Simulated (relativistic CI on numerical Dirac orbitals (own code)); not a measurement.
Rg⁵²⁺: computed level list

Computed by Dirac-Coulomb-Breit CI, KLI orbitals optimised for each configuration, a model potential for QED, unscaled Slater integrals (own radial code, finite nucleus).

Configurations in the expansion (outside the closed core [Ar] 3d10): 4s2 4p6 4d10 4f13, 4s2 4p6 4d9 4f14, 4s2 4p6 4d10 4f12 5s, 4s2 4p6 4d10 4f11 5s2, 4s2 4p6 4d10 4f12 5p, 4s2 4p5 4d10 4f14, 4s2 4p6 4d10 4f11 5s 5p, 4s2 4p6 4d9 4f13 5s, 4s2 4p6 4d10 4f12 5d, 4s2 4p6 4d9 4f12 5s2, 4s2 4p6 4d10 4f11 5s 5d, 4s2 4p6 4d8 4f14 5s, 4s 4p6 4d10 4f14, 4s2 4p6 4d10 4f12 5f, 4s2 4p6 4d9 4f13 5p, 4s2 4p6 4d8 4f14 5p. Levels of other configurations are missing.

The lowest level is 4s2 4p6 4d10 4f13 2F°_7/2, with 100 % of that term; Hund's rules for 4s2 4p6 4d10 4f13 give 2F° with J = 7/2, in agreement.

```tsv
No.	Configuration	Term	J	E (eV)	%	Next component (%)	jj configuration (%)
1	4s2 4p6 4d10 4f13	2F°	7/2	0.000	100		4f7/2^7 (100)
2	4s2 4p6 4d10 4f13	2F°	5/2	36.175	100		4f5/2^5 4f7/2^8 (100)
3	4s2 4p6 4d10 4f12 5s	4H	13/2	414.343	92	7 2I	4f7/2^6 5s (99)
4	4s2 4p6 4d10 4f12 5s	2H	11/2	416.594	62	29 4H	4f7/2^6 5s (99)
5	4s2 4p6 4d10 4f12 5s	4F	9/2	416.825	62	35 2G	4f7/2^6 5s (100)
6	4s2 4p6 4d10 4f12 5s	2F	7/2	418.280	41	38 2G	4f7/2^6 5s (100)
7	4s2 4p6 4d10 4f12 5s	2D	5/2	425.455	52	31 4P	4f7/2^6 5s (99)
8	4s2 4p6 4d10 4f12 5s	2D	3/2	425.969	53	22 2P	4f7/2^6 5s (98)
9	4s2 4p6 4d10 4f12 5s	2S	1/2	438.972	44	40 4P	4f7/2^6 5s (98)
10	4s2 4p6 4d10 4f12 5s	4H	11/2	450.482	69	31 2H	4f5/2^5 4f7/2^7 5s (100)
11	4s2 4p6 4d10 4f12 5s	4H	9/2	450.518	72	21 2H	4f5/2^5 4f7/2^7 5s (100)
12	4s2 4p6 4d10 4f12 5s	4F	7/2	452.759	64	21 2G	4f5/2^5 4f7/2^7 5s (100)
13	4s2 4p6 4d10 4f12 5s	2G	9/2	453.440	38	32 4F	4f5/2^5 4f7/2^7 5s (100)
14	4s2 4p6 4d10 4f12 5s	4F	5/2	454.268	65	33 2F	4f5/2^5 4f7/2^7 5s (100)
15	4s2 4p6 4d10 4f12 5s	2F	7/2	454.655	55	19 4F	4f5/2^5 4f7/2^7 5s (100)
16	4s2 4p6 4d10 4f12 5s	4P	5/2	461.063	55	31 2F	4f5/2^5 4f7/2^7 5s (99)
17	4s2 4p6 4d10 4f12 5s	4F	3/2	461.568	37	33 2P	4f5/2^5 4f7/2^7 5s (97)
18	4s2 4p6 4d10 4f12 5s	2I	13/2	462.661	92	7 4H	4f5/2^5 4f7/2^7 5s (99)
19	4s2 4p6 4d10 4f12 5s	2I	11/2	462.857	91	7 2H	4f5/2^5 4f7/2^7 5s (99)
20	4s2 4p6 4d10 4f12 5s	4P	3/2	465.802	65	32 2P	4f5/2^5 4f7/2^7 5s (99)
21	4s2 4p6 4d10 4f12 5s	2P	1/2	467.348	68	32 4P	4f5/2^5 4f7/2^7 5s (100)
22	4s2 4p6 4d10 4f12 5s	4H	7/2	487.449	69	27 2G	4f5/2^4 4f7/2^8 5s (100)
23	4s2 4p6 4d10 4f12 5s	2H	9/2	488.918	47	26 4H	4f5/2^4 4f7/2^8 5s (100)
24	4s2 4p6 4d10 4f12 5s	2D	3/2	494.926	44	41 4F	4f5/2^4 4f7/2^8 5s (98)
25	4s2 4p6 4d10 4f12 5s	2D	5/2	495.399	42	27 2F	4f5/2^4 4f7/2^8 5s (99)
26	4s2 4p6 4d10 4f12 5s	2S	1/2	512.049	55	28 4P	4f5/2^4 4f7/2^8 5s (98)
27	4s2 4p6 4d9 4f14	2D	5/2	518.363	100		4d5/2^5 (100)
28	4s2 4p6 4d10 4f12 5p	4G°	11/2	526.341	55	23 2H°	4f7/2^6 5p1/2 (99)
29	4s2 4p6 4d10 4f12 5p	2I°	13/2	527.865	43	26 4I°	4f7/2^6 5p1/2 (99)
30	4s2 4p6 4d10 4f12 5p	2F°	7/2	528.656	32	32 4D°	4f7/2^6 5p1/2 (100)
31	4s2 4p6 4d10 4f12 5p	2G°	9/2	529.721	36	27 2H°	4f7/2^6 5p1/2 (100)
32	4s2 4p6 4d10 4f12 5p	2D°	3/2	537.087	36	30 2P°	4f7/2^6 5p1/2 (99)
33	4s2 4p6 4d10 4f12 5p	2F°	5/2	537.684	45	25 2D°	4f7/2^6 5p1/2 (99)
34	4s2 4p6 4d10 4f12 5p	2P°	1/2	550.764	57	31 4D°	4f7/2^6 5p1/2 (98)
35	4s2 4p6 4d10 4f12 5p	4I°	11/2	562.504	52	20 2I°	4f5/2^5 4f7/2^7 5p1/2 (100)
36	4s2 4p6 4d10 4f12 5p	4H°	9/2	562.665	32	32 4G°	4f5/2^5 4f7/2^7 5p1/2 (100)
37	4s2 4p6 4d10 4f12 5p	4G°	7/2	564.725	29	26 2G°	4f5/2^5 4f7/2^7 5p1/2 (100)
38	4s2 4p6 4d10 4f12 5p	2H°	9/2	565.823	35	27 2G°	4f5/2^5 4f7/2^7 5p1/2 (100)
39	4s2 4p6 4d10 4f12 5p	4F°	5/2	565.914	39	27 4D°	4f5/2^5 4f7/2^7 5p1/2 (100)
40	4s2 4p6 4d10 4f12 5p	2F°	7/2	567.220	32	30 4G°	4f5/2^5 4f7/2^7 5p1/2 (100)
41	4s2 4p6 4d10 4f12 5p	4P°	3/2	572.727	25	21 2D°	4f5/2^5 4f7/2^7 5p1/2 (98)
42	4s2 4p6 4d10 4f12 5p	2D°	5/2	573.938	28	24 4G°	4f5/2^5 4f7/2^7 5p1/2 (98)
43	4s2 4p6 4d10 4f12 5p	2K°	13/2	574.557	67	29 2I°	4f5/2^5 4f7/2^7 5p1/2 (99)
44	4s2 4p6 4d10 4f12 5p	2H°	11/2	575.365	60	34 2I°	4f5/2^5 4f7/2^7 5p1/2 (99)
45	4s2 4p6 4d10 4f12 5p	4P°	1/2	576.963	51	28 4D°	4f5/2^5 4f7/2^7 5p1/2 (100)
```

Energies count from the lowest computed level; ° marks odd parity. Filled j subshells are mostly left out of the jj labels.

The mean weight of the leading LS term, summed over parents, in these 45 levels is 55 %, and that of the leading jj configuration (from the same eigenvectors) 99 %, so jj coupling describes them better and the LS labels are nominal.

At this charge energies of transitions that change n are usually good to better than 1 %, and those within a shell (Δn = 0) to a few per cent.

LS names give the leading component of a level, which can be under half, so a name can repeat, a term be missing and a line seem to break the LS rules.

The calculation behind this needed 1.7 s (wall time) on one thread (processor not recorded).
